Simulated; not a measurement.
The numbers below are computed, except where a source is named.
Effect of the nuclear size on the radon ion Rn71+, [Ne] 3s2 3p3. Level of theory: Dirac Kohn-Sham, exchange-only LDA, spin-unpolarised, spherical densities, finite nucleus; open shells fill j = l - 1/2 first; Fermi nuclear charge, rms radius 5.6915 fm (a radial shooting solver on a logarithmic mesh with Libxc functionals). The rms radius is varied about that value; shifts are against it.

rms radius (fm)  total energy shift (eV)  density at nucleus (e/bohr^3)  1s1/2 shift (meV)  2s1/2 shift (meV)  2p1/2 shift (meV)  3s1/2 shift (meV)  3p1/2 shift (meV)  3p3/2 shift (meV)  4s1/2 (empty) shift (meV)
4.5589                             -73.4                       4.16e+06             -29000              -4690               -222              -1270              -76.5               47.7                       -500
5.5208                             -11.6                      3.793e+06              -4580               -740              -35.3               -200              -12.1               7.54                      -78.9
5.6915                                 0                      3.737e+06              0.000              0.000              0.000              0.000              0.000              0.000                      0.000
6.2037                              35.9                      3.584e+06              14200               2290                109                620               37.6              -23.3                        244
6.8639                              84.4                      3.412e+06              33400               5390                258               1460               88.8              -54.9                        575

Slopes of the eigenvalues against <r^2> in GHz/fm^2, as finite differences over the two radii next to the reference (eigenvalue slopes, not the field-shift constants of lines): 1s1/2 567000, 2s1/2 91500, 2p1/2 4370, 3s1/2 24800, 3p1/2 1500, 3p3/2 -932, 4s1/2 (empty) 9760.

Time and hardware: 5 timed runs behind this needed 0.06 s of wall time each, on one thread (processor not recorded).
